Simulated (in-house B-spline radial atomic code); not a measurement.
Ionisation energies with and without relativity, with size and susceptibility from the Dirac run. Dirac energy differences include first-order Breit, QED and recoil terms. NIST's values go from ground level to ground level; the uncertainty of those that are theory runs from under 0.1 % in few-electron ions to several per cent in heavy many-electron ones. Computed with an all-electron radial atomic-structure program (B-spline basis): non-relativistic Hartree-Fock and Dirac-Hartree-Fock, averages of the configuration (point nuclei without relativity, finite nuclei with it).

For ions that NIST doesn't list, the configuration is carried over from the isoelectronic series.

```csv
ion,configuration,configuration after,ionisation non-relativistic (eV),ionisation Dirac Breit and QED (eV),tabulated value (eV),tabulated kind,radius at density 0.001 (bohr),diamagnetic susceptibility (10⁻⁶ cm³/mol)
Md2+,[Rn] 5f13,[Rn] 5f12,33.41,24.12,24.3,semi-empirical,3.444,-40.687
No2+,[Rn] 5f14,[Rn] 5f13,34.58,24.85,25.8,semi-empirical,3.411,-40.132
Lr2+,[Rn] 5f14 7s1,[Rn] 5f14,17.36,20.58,21.8,tabulated theory,4.098,-45.374
Rf2+,[Rn] 5f14 7s2,[Rn] 5f14 7s1,18.77,22.14,23.84,tabulated theory,4.34,-49.259
Db2+,[Rn] 5f14 6d2 7s1,[Rn] 5f14 6d2,18.62,22.94,23.1,tabulated theory,4.152,-47.849
Sg2+,[Rn] 5f14 6d3 7s1,[Rn] 5f14 6d3,19.17,24.07,25.8,semi-empirical,4.115,-48.452
Bh2+,[Rn] 5f14 6d4 7s1,[Rn] 5f14 6d4,19.69,25.18,26.7,semi-empirical,4.065,-48.804
Hs2+,[Rn] 5f14 6d5 7s1,[Rn] 5f14 6d4 7s1,-,26.97,29.3,semi-empirical,4.009,-48.974
Mt2+,[Rn] 5f14 6d5 7s2,[Rn] 5f14 6d5 7s1,-,27.80,-,-,4.037,-50.598
Ds2+,[Rn] 5f14 6d6 7s2,[Rn] 5f14 6d5 7s2,-,31.72,-,-,3.971,-50.428
Rg2+,[Rn] 5f14 6d7 7s2,[Rn] 5f14 6d6 7s2,38.44,33.27,-,-,3.905,-50.187
Cn2+,[Rn] 5f14 6d9 7s1,[Rn] 5f14 6d7 7s2,-,-,-,-,3.771,-48.589
```

Cost: 44 timed runs behind this needed 0.11 to 3.3 s of wall time each (median 1.8 s), on one thread (processor not recorded).
